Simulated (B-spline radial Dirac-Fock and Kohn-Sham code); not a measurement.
**Electron momentum distribution of Bk⁹⁵⁺: Compton profiles**

System: Bk⁹⁵⁺, 1s2.

Input file task.json (cfg lists n, l and occupation; rrms is the nuclear radius in fm):

```json
{"items": [{
  "Z": 97,
  "q": 95,
  "cfg": [[1, 0, 2]],
  "A": 247,
  "rrms": 5.8153,
  "do": ["scatter"],
  "s": [0.0, 0.05, 0.1, 0.15, 0.2, 0.25, 0.3, 0.35, 0.4, 0.45, 0.5, 0.6, 0.7, 0.8, 0.9, 1.0, 1.1, 1.2, 1.4, 1.6, 1.8, 2.0, 2.5, 3.0, 3.5, 4.0, 5.0, 6.0],
  "pz": [0, 0.1, 0.14, 0.21, 0.3, 0.43, 0.62, 0.9, 1.3, 1.9, 2.7, 3.9, 5.6, 8.0, 12.0, 17.0, 24.0, 35.0, 50.0, 72.0, 100.0],
  "hv_scatter": [5000, 10000, 17479.3, 50000, 100000, 200000, 500000, 1000000]
}]}
```

Run with: `python xray_run.py task.json out`

Model: the impulse approximation on Dirac-Fock densities. Program: a radial atomic solver. pz is in atomic units of momentum; subshell profiles are per electron, for a selection of subshells; open shells are spread over both j values by their weights.

| pz | J total | J 1s1/2 |
| --- | --- | --- |
| 0 | 0.01354 | 0.00677 |
| 3.9 | 0.01349 | 0.00675 |
| 5.6 | 0.01344 | 0.00672 |
| 8 | 0.01334 | 0.00667 |
| 12 | 0.01310 | 0.00655 |
| 17 | 0.01268 | 0.00634 |
| 24 | 0.01190 | 0.00595 |
| 35 | 0.01039 | 0.00520 |
| 50 | 0.008155 | 0.00408 |
| 72 | 0.005306 | 0.00265 |
| 100 | 0.002937 | 0.00147 |

J(0) = 0.01354. The 1s1/2 subshell gives the largest part, 100 %.

Mean momentum ⟨p⟩ by subshell (a.u.): 1s1/2 124.

Values without a named source are computed, but for edge energies of neutral atoms, which are taken from tables.
